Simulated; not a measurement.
Charge is removed step by step from the 4d down level of Np48+, starting from [Kr] 4d(up 5, down 4). Method: scalar-relativistic Kohn-Sham, LDA (Slater exchange, Perdew-Wang correlation), spin-polarised, spherical densities, point nucleus; computed with a radial shooting solver on a logarithmic mesh with Libxc functionals.

removed (e),E - E(0) (eV),eigenvalue (eV),E minus straight line (eV)
0,0.000,-2738.7,0.000
0.125,342.64,-2747.7,-3.932
0.25,686.40,-2756.7,-6.742
0.375,1031.3,-2765.7,-8.429
0.5,1377.3,-2774.7,-8.993
0.625,1724.4,-2783.7,-8.433
0.75,2072.7,-2792.7,-6.748
0.875,2422.1,-2801.7,-3.937
1,2772.6,-2810.7,0.000

Removing the whole electron costs 2772.6 eV by Delta-SCF, against 2738.7 eV from minus the eigenvalue at the starting occupation. Slater's transition state (half an electron removed) gives 2774.7 eV. Integrating minus the eigenvalue over the occupation (Janak's theorem) gives 2774.7 eV. In this scalar-relativistic scheme the density is built from large components alone, so the theorem holds only approximately. The mean slope of the eigenvalue, de/dn, is 72.0 eV per electron. Ionisation energy of Np48+ in the NIST Atomic Spectra Database: 2745 eV (theoretical).

Beside tabulated values, note that scalar-relativistic runs lack spin-orbit coupling.

Timing: 9 timed runs behind this needed 0.15 to 0.18 s of wall time each (median 0.16 s), on one thread (processor not recorded).
